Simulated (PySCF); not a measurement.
PySCF input (M06-2X/def2-TZVPD):

```python
from pyscf import gto, scf, dft

mol = gto.M(
    atom='''
    In   -0.00000000   -0.00000000   -0.03605115
    H     0.00000000    0.00000000    1.76650620
    ''',
    basis='def2-tzvpd',
    ecp='def2-tzvp',
    charge=0,
    spin=2,
    symmetry='C2v',
    verbose=4,
)

mf = dft.UKS(mol, xc='m062x').density_fit(auxbasis='def2-universal-jkfit')
mf.grids.level = 4
mf.conv_tol = 1e-9
mf.max_cycle = 100
mf.max_memory = 1500
mf.kernel()
if not mf.converged:
    mf = mf.newton()
    mf.kernel(mf.make_rdm1())
mf.analyze()
```

Output:

```
ECP def2-tzvp not found for  H
PySCF version 2.14.0

[INPUT] verbose = 4
[INPUT] num. atoms = 2
[INPUT] num. electrons = 22
[INPUT] charge = 0
[INPUT] spin (= nelec alpha-beta = 2S) = 2
[INPUT] symmetry C2v subgroup None
[INPUT] Mole.unit = angstrom
[INPUT] Symbol           X                Y                Z      unit          X                Y                Z       unit  Magmom
[INPUT]  1 In     0.000000000000   0.000000000000  -0.036051150000 AA    0.000000000000   0.000000000000  -0.068126799976 Bohr   0.0
[INPUT]  2 H      0.000000000000   0.000000000000   1.766506200000 AA    0.000000000000   0.000000000000   3.338212915346 Bohr   0.0

nuclear repulsion = 6.16497523882943
point group symmetry = Coov, use subgroup C2v
symmetry origin: [ 0.00000000e+00  0.00000000e+00 -5.66917838e-09]
symmetry axis x: [1. 0. 0.]
symmetry axis y: [0. 1. 0.]
symmetry axis z: [0. 0. 1.]
num. orbitals of irrep A1 = 29
num. orbitals of irrep A2 = 6
num. orbitals of irrep B1 = 15
num. orbitals of irrep B2 = 15
number of shells = 23
number of NR pGTOs = 108
number of NR cGTOs = 65
basis = def2-tzvpd
ecp = def2-tzvp

******** <class 'pyscf.df.df_jk.DFSymAdaptedUKS'> ********
method = DFSymAdaptedUKS
initial guess = minao
damping factor = 0
level_shift factor = 0
DIIS = <class 'pyscf.scf.diis.CDIIS'>
diis_start_cycle = 1
diis_space = 8
diis_damp = 0
SCF conv_tol = 1e-09
SCF conv_tol_grad = None
SCF max_cycles = 100
direct_scf = False
number electrons alpha = 12  beta = 10
XC library pyscf.dft.libxc version 7.1.2
    S. Lehtola, C. Steigemann, M. J. T. Oliveira, and M. A. L. Marques,  SoftwareX 7, 1–5 (2018)
XC functionals = m062x
    Y. Zhao and D. G. Truhlar,  Theor. Chem. Acc. 120, 215 (2008)
    Y. Zhao and D. G. Truhlar,  Theor. Chem. Acc. 120, 215 (2008)
radial grids:
    Treutler-Ahlrichs [JCP 102, 346 (1995); DOI:10.1063/1.469408] (M4) radial grids

becke partition: Becke, JCP 88, 2547 (1988); DOI:10.1063/1.454033
pruning grids: <function nwchem_prune>
grids dens level: 4
symmetrized grids: C2v
atomic radii adjust function: <function treutler_atomic_radii_adjust>
small_rho_cutoff = 0
Freeze 0 electrons in irreps []
    22 free electrons in irreps A1 A2 B1 B2
[...]
beta  HOMO (A1) = -0.394924011171505  LUMO (A1) = -0.142655058524466
  HOMO = -0.171890335395  LUMO = -0.142655058524  gap/eV = 0.79553
Extra cycle  E= -190.56708362259  delta_E= -2.92e-11  |g|= 1.99e-06  |ddm|= 2.3e-05
converged SCF energy = -190.56708362259  <S^2> = 2.0096853  2S+1 = 3.00645
**** SCF Summaries ****
Total Energy =                        -190.567083622589706
Nuclear Repulsion Energy =               6.164975238829434
One-electron Energy =                 -347.324588059327880
Two-electron Energy =                  150.592529197908732
Two-electron Coulomb Energy =          167.560769930736342
DFT Exchange-Correlation Energy =      -16.968240732827610
HOMO-LUMO gap [eV] =                     0.795532404323562
Wave-function symmetry = B1
alpha occupancy for each irrep:     A1   A2   B1   B2
                                     6    1    3    2
beta  occupancy for each irrep:     A1   A2   B1   B2
                                     5    1    2    2
**** MO energy ****
alpha MO #1 (A1 #1), energy= -4.88537228675939 occ= 1
alpha MO #2 (B2 #1), energy= -3.26438769747118 occ= 1
alpha MO #3 (A1 #2), energy= -3.25815309266523 occ= 1
alpha MO #4 (B1 #1), energy= -3.2558175563512 occ= 1
alpha MO #5 (A1 #3), energy= -0.885704070970194 occ= 1
alpha MO #6 (B2 #2), energy= -0.880517638383958 occ= 1
alpha MO #7 (A2 #1), energy= -0.878085272217948 occ= 1
alpha MO #8 (A1 #4), energy= -0.876533657552568 occ= 1
alpha MO #9 (B1 #2), energy= -0.873144887068011 occ= 1
alpha MO #10 (A1 #5), energy= -0.46743219025435 occ= 1
alpha MO #11 (A1 #6), energy= -0.313119174730886 occ= 1
alpha MO #12 (B1 #3), energy= -0.171890335394922 occ= 1
alpha MO #13 (B2 #3), energy= -0.0508569247209278 occ= 0
alpha MO #14 (A1 #7), energy= 0.015720282160526 occ= 0
alpha MO #15 (A1 #8), energy= 0.0395571881930463 occ= 0
alpha MO #16 (B2 #4), energy= 0.0627230203118292 occ= 0
alpha MO #17 (A1 #9), energy= 0.0682697011593802 occ= 0
alpha MO #18 (B1 #4), energy= 0.0727611734824487 occ= 0
alpha MO #19 (A2 #2), energy= 0.0735394868141297 occ= 0
alpha MO #20 (A1 #10), energy= 0.0760449377416261 occ= 0
alpha MO #21 (B2 #5), energy= 0.0921333938196915 occ= 0
alpha MO #22 (B1 #5), energy= 0.107976763074312 occ= 0
alpha MO #23 (A1 #11), energy= 0.125250319187837 occ= 0
alpha MO #24 (A1 #12), energy= 0.211538357264672 occ= 0
alpha MO #25 (B2 #6), energy= 0.215174863754199 occ= 0
alpha MO #26 (B1 #6), energy= 0.216127108274451 occ= 0
alpha MO #27 (A2 #3), energy= 0.245342723091383 occ= 0
alpha MO #28 (A1 #13), energy= 0.255042395836465 occ= 0
alpha MO #29 (B2 #7), energy= 0.304462759858885 occ= 0
alpha MO #30 (B1 #7), energy= 0.307281094395706 occ= 0
alpha MO #31 (A1 #14), energy= 0.313278456488337 occ= 0
alpha MO #32 (A1 #15), energy= 0.384214097658514 occ= 0
alpha MO #33 (A1 #16), energy= 0.497835682193538 occ= 0
alpha MO #34 (B1 #8), energy= 0.555444402133306 occ= 0
alpha MO #35 (B2 #8), energy= 0.569680334688222 occ= 0
alpha MO #36 (A1 #17), energy= 0.646704150934492 occ= 0
alpha MO #37 (B2 #9), energy= 0.710037792612471 occ= 0
alpha MO #38 (A2 #4), energy= 0.717853689180876 occ= 0
alpha MO #39 (A1 #18), energy= 0.718022707234986 occ= 0
alpha MO #40 (B1 #9), energy= 0.723399103986798 occ= 0
alpha MO #41 (B2 #10), energy= 0.771811259454488 occ= 0
alpha MO #42 (B1 #10), energy= 0.775744834801239 occ= 0
alpha MO #43 (A1 #19), energy= 0.918370090567702 occ= 0
alpha MO #44 (A1 #20), energy= 1.05947808261347 occ= 0
alpha MO #45 (B1 #11), energy= 1.06913118746475 occ= 0
alpha MO #46 (A2 #5), energy= 1.0694458014742 occ= 0
alpha MO #47 (B2 #11), energy= 1.07378470274633 occ= 0
alpha MO #48 (A1 #21), energy= 1.0966014450043 occ= 0
alpha MO #49 (B2 #12), energy= 1.69146540285589 occ= 0
alpha MO #50 (B1 #12), energy= 1.69442252970028 occ= 0
alpha MO #51 (A1 #22), energy= 2.06582449155468 occ= 0
alpha MO #52 (B1 #13), energy= 2.2088363523682 occ= 0
alpha MO #53 (A1 #23), energy= 2.21031980344985 occ= 0
alpha MO #54 (B2 #13), energy= 2.21182948206089 occ= 0
alpha MO #55 (A2 #6), energy= 2.2121197800085 occ= 0
alpha MO #56 (A1 #24), energy= 2.24785752608484 occ= 0
alpha MO #57 (B2 #14), energy= 2.26817459382946 occ= 0
alpha MO #58 (B1 #14), energy= 2.28379658658706 occ= 0
alpha MO #59 (A1 #25), energy= 2.65855965974104 occ= 0
alpha MO #60 (A1 #26), energy= 2.88492959337082 occ= 0
alpha MO #61 (A1 #27), energy= 37.6428717586566 occ= 0
alpha MO #62 (B2 #15), energy= 38.7073621241808 occ= 0
alpha MO #63 (B1 #15), energy= 38.7099092662751 occ= 0
alpha MO #64 (A1 #28), energy= 38.849298422305 occ= 0
alpha MO #65 (A1 #29), energy= 124.682312028967 occ= 0
beta  MO #1 (A1 #1), energy= -4.88214326595676 occ= 1
beta  MO #2 (B2 #1), energy= -3.26316602475993 occ= 1
beta  MO #3 (A1 #2), energy= -3.25574204996338 occ= 1
beta  MO #4 (B1 #1), energy= -3.25158918845037 occ= 1
beta  MO #5 (A1 #3), energy= -0.880352870617798 occ= 1
beta  MO #6 (B2 #2), energy= -0.876761196141443 occ= 1
beta  MO #7 (A2 #1), energy= -0.872768154257383 occ= 1
beta  MO #8 (A1 #4), energy= -0.867798382317024 occ= 1
beta  MO #9 (B1 #2), energy= -0.865553447759533 occ= 1
beta  MO #10 (A1 #5), energy= -0.394924011171505 occ= 1
beta  MO #11 (A1 #6), energy= -0.142655058524466 occ= 0
beta  MO #12 (B2 #3), energy= -0.0665354376870613 occ= 0
beta  MO #13 (B1 #3), energy= -0.060168115651468 occ= 0
beta  MO #14 (A1 #7), energy= 0.0106904543795645 occ= 0
beta  MO #15 (A1 #8), energy= 0.019173999835032 occ= 0
beta  MO #16 (B1 #4), energy= 0.0474162171817358 occ= 0
beta  MO #17 (B2 #4), energy= 0.0501662499017796 occ= 0
beta  MO #18 (A1 #9), energy= 0.0544964181426764 occ= 0
beta  MO #19 (A2 #2), energy= 0.0580413145433476 occ= 0
beta  MO #20 (A1 #10), energy= 0.0758045128339822 occ= 0
beta  MO #21 (B2 #5), energy= 0.10190783690878 occ= 0
beta  MO #22 (B1 #5), energy= 0.129325634645482 occ= 0
beta  MO #23 (A1 #11), energy= 0.150993450711677 occ= 0
beta  MO #24 (A1 #12), energy= 0.200166516018798 occ= 0
beta  MO #25 (B2 #6), energy= 0.21170680302092 occ= 0
beta  MO #26 (B1 #6), energy= 0.214558750044525 occ= 0
beta  MO #27 (B1 #7), energy= 0.226924060667796 occ= 0
beta  MO #28 (B2 #7), energy= 0.232386097698015 occ= 0
beta  MO #29 (A1 #13), energy= 0.232924344247842 occ= 0
beta  MO #30 (A2 #3), energy= 0.236966055620032 occ= 0
beta  MO #31 (A1 #14), energy= 0.238594421356344 occ= 0
beta  MO #32 (A1 #15), energy= 0.342857029036695 occ= 0
beta  MO #33 (A1 #16), energy= 0.472671250476373 occ= 0
beta  MO #34 (B1 #8), energy= 0.53216819274871 occ= 0
beta  MO #35 (B2 #8), energy= 0.539300634603946 occ= 0
beta  MO #36 (A1 #17), energy= 0.598976451860565 occ= 0
beta  MO #37 (A1 #18), energy= 0.714962288246405 occ= 0
[...]
```

This is an excited triplet: at this geometry the singlet lies 1.95 eV lower at CCSD(T)/CBS(def2-TZVPPD,def2-QZVPPD).
